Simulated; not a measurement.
All-electron atom: Fr4+ in [Hg] 6p3. Method: Dirac Kohn-Sham, SOGGA, spin-unpolarised, spherical densities, point nucleus; open shells are shared between the two j in proportion to 2j + 1; computed with a radial shooting solver on a logarithmic mesh with Libxc functionals.

Unscreened Slater integrals over Kohn-Sham orbitals (eV). Large and small components are both included. Empty in this configuration: 5f5/2.

\begin{tabular}{lr}
integral & value \\ \hline
F0(6p3/2,6p3/2) & 11.870 \\
F2(6p3/2,6p3/2) & 6.5615 \\
F0(6p3/2,6p1/2) & 12.405 \\
G2(6p3/2,6p1/2) & 6.5862 \\
F0(6p3/2,6s1/2) & 12.932 \\
G1(6p3/2,6s1/2) & 7.8920 \\
F0(6p3/2,5d5/2) & 14.375 \\
F2(6p3/2,5d5/2) & 4.8803 \\
G1(6p3/2,5d5/2) & 1.5633 \\
G3(6p3/2,5d5/2) & 1.4707 \\
F0(6p3/2,5f5/2) & 12.371 \\
F2(6p3/2,5f5/2) & 6.1355 \\
G2(6p3/2,5f5/2) & 4.9425 \\
G4(6p3/2,5f5/2) & 3.5325 \\
F0(6p1/2,6p1/2) & 13.063 \\
F0(6p1/2,6s1/2) & 13.726 \\
G1(6p1/2,6s1/2) & 9.4225 \\
F0(6p1/2,5d5/2) & 15.591 \\
G3(6p1/2,5d5/2) & 2.1210 \\
F0(6p1/2,5f5/2) & 13.083 \\
G2(6p1/2,5f5/2) & 5.6535 \\
F0(6s1/2,6s1/2) & 14.545 \\
F0(6s1/2,5d5/2) & 16.996 \\
G2(6s1/2,5d5/2) & 3.3568 \\
F0(6s1/2,5f5/2) & 13.833 \\
G3(6s1/2,5f5/2) & 5.0540 \\
F0(5d5/2,5d5/2) & 23.527 \\
F2(5d5/2,5d5/2) & 12.460 \\
F4(5d5/2,5d5/2) & 8.4345 \\
F0(5d5/2,5f5/2) & 16.335 \\
F2(5d5/2,5f5/2) & 6.9366 \\
F4(5d5/2,5f5/2) & 4.2220 \\
G1(5d5/2,5f5/2) & 7.5858 \\
G3(5d5/2,5f5/2) & 4.6105 \\
G5(5d5/2,5f5/2) & 3.2563 \\
F0(5f5/2,5f5/2) & 13.255 \\
F2(5f5/2,5f5/2) & 6.5518 \\
F4(5f5/2,5f5/2) & 4.2114 \\
\end{tabular}

The run behind this took 0.26 s of wall time on one thread (processor not recorded).
